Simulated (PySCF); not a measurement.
Al(H)(OH)2(MeCN) (C₂H₆AlNO₂), SMILES CC#N.[OH][AlH][OH] (of its parts, which are bonded in the computed structure), neutral, multiplicity 1. Atoms are numbered in the order given.

```xyz
12

Al    -0.1421     0.3538    -1.2740
H     -1.1318    -0.6513    -2.0164
O      1.5652     0.2458    -1.5463
H      1.9049     0.0209    -2.4135
O     -0.8155     1.9074    -0.9410
H     -0.2458     2.6409    -0.7043
C     -0.2719    -1.5857     2.9455
C     -0.1985    -0.9650     1.6418
N     -0.1402    -0.4708     0.6045
H     -0.6307    -0.8556     3.6849
H      0.7243    -1.9432     3.2428
H     -0.9667    -2.4370     2.9118
```
Charge 0, spin multiplicity 1.

Geometry optimised at PBE0-D3(BJ)/def2-SVP. The structure was generated by enumeration; whether it is a known compound was not checked. The values are those of a single conformer.

All values below come from PBE/pcSseg-1 in PySCF.

GIAO shieldings, no solvent; atoms alike by connectivity are averaged. δ = σ(ref) − σ: ¹H against TMS (σ = 31.49 ppm); ¹⁷O against H2O (σ = 334.3 ppm); ¹³C against TMS (σ = 182.0 ppm); ¹⁵N against NH3 (σ = 267.0 ppm), references at their B3LYP-D3(BJ)/def2-TZVP geometries, non-relativistic.

Computed chemical shifts:
```csv
nucleus,atoms,count,δ (ppm)
¹H,H2,1,4.02
¹H,"H10, H11, H12",3,2.45
¹H,"H4, H6",2,0.81
¹⁷O,"O3, O5",2,38.7
¹³C,C8,1,118.6
¹³C,C7,1,2.7
¹⁵N,N9,1,245.6
```
